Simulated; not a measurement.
C₃H₉ClGaN, SMILES `CC[N](C)[GaH][Cl]`, relaxed with RKS PBE0-D4/def2-TZVP in the Gaussian-basis code of the program from a GFN2-xTB geometry. The force threshold is 0.005 eV/Å; the program also tests the step.

Total charge 0; spin multiplicity 1.

Start:

```xyz
15

C     0.128    1.855    0.156
C     0.896    0.536    0.269
N     0.076   -0.629   -0.005
C    -0.826   -1.022    1.063
Ga   -0.040   -1.413   -1.668
Cl    1.163   -0.863   -3.269
H     0.804    2.697    0.278
H    -0.648    1.921    0.915
H    -0.340    1.915   -0.828
H     1.340    0.450    1.269
H     1.713    0.546   -0.466
H    -0.264   -1.305    1.960
H    -1.403   -1.890    0.726
H    -1.528   -0.225    1.329
H    -1.071   -2.573   -1.730
```

| step | energy (eV) | largest force (eV/Å) | largest move (Å) |
| --- | --- | --- | --- |
| 1 | -69635.9304 | 1.390 | 0.000 |
| 2 | -69636.0310 | 0.370 | 0.100 |
| 3 | -69636.0539 | 0.098 | 0.095 |
| 4 | -69636.0573 | 0.105 | 0.039 |
| 5 | -69636.0590 | 0.054 | 0.035 |
| 6 | -69636.0592 | 0.009 | 0.009 |
| 7 | -69636.0593 | 0.015 | 0.013 |
| 8 | -69636.0595 | 0.021 | 0.023 |
| 9 | -69636.0595 | 0.014 | 0.022 |
| 10 | -69636.0596 | 0.005 | 0.009 |

End:

```xyz
15

C     0.135    1.858    0.209
C     0.862    0.522    0.169
N    -0.005   -0.616   -0.057
C    -0.851   -0.967    1.058
Ga   -0.066   -1.537   -1.611
Cl    1.274   -0.821   -3.134
H     0.845    2.671    0.383
H    -0.610    1.894    1.007
H    -0.373    2.045   -0.740
H     1.406    0.373    1.113
H     1.614    0.549   -0.624
H    -0.255   -1.173    1.958
H    -1.431   -1.866    0.834
H    -1.566   -0.174    1.311
H    -0.980   -2.757   -1.877
```

Hardware: 2 threads of an AMD EPYC 7R13 on a shared host and a share of an NVIDIA H100 80 GB. Wall time 23 s, peak host memory 0.94 GiB.
